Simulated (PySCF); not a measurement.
These 2 structures share the formula C3H4BrF. Level of theory: PySCF, PBE0-D3(BJ)/def2-SVP geometry optimisation, gas phase. Energies are electronic, without zero-point or thermal terms, for one conformer each. No frequencies were run at this level. Point groups hold within 0.08 Å.

Question: Order them by energy at this level, lowest first, and give relative energies in kJ/mol.
A. `[F:1]/[CH:2]=[CH:3]\[CH2:4][Br:5]` with C2–C3–C4–Br5 111°
B. `[CH2:1]=[C:2]([Br:3])[CH2:4][F:5]` with C1–C2–C4–F5 0°

Answer: A (0.0), B (9.2).

Neighbours about 10 kJ/mol apart or less (F/C=C\CBr and C=C(Br)CF) can change places with a better method, another conformer or zero-point energy.

```tsv
SMILES	E (Eh)	E rel (kJ/mol)	dipole (D)	point group	A, B, C (MHz)
F/C=C\CBr	-2789.69342	0.0	2.16	C1	9700, 1228, 1178
C=C(Br)CF	-2789.68992	9.2	0.23	Cs	8173, 1566, 1325
```

How do the relative energies change in single points at PBE0/pcSseg-1 (no added dispersion term) on the same geometries?

```json
{"SMILES": "F/C=C\\CBr", "PBE0-D3(BJ)/def2-SVP (kJ/mol)": "0.0", "PBE0/pcSseg-1 (kJ/mol)": "0.0", "shift": "0.0"}
{"SMILES": "C=C(Br)CF", "PBE0-D3(BJ)/def2-SVP (kJ/mol)": "9.2", "PBE0/pcSseg-1 (kJ/mol)": "9.5", "shift": "+0.3"}
```

Each column counts from its own lowest isomer. The order is unchanged; the largest shift is 0.3 kJ/mol.

Wall time of the runs with 9 atoms in the input: PBE0/pcSseg-1 NMR shielding (2 runs), 13 to 17 s each; PBE0-D3(BJ)/def2-SVP geometry optimisation (2 runs), 19 to 34 s each. They ran on one thread (processor not recorded). Each time covers all that its run computed.
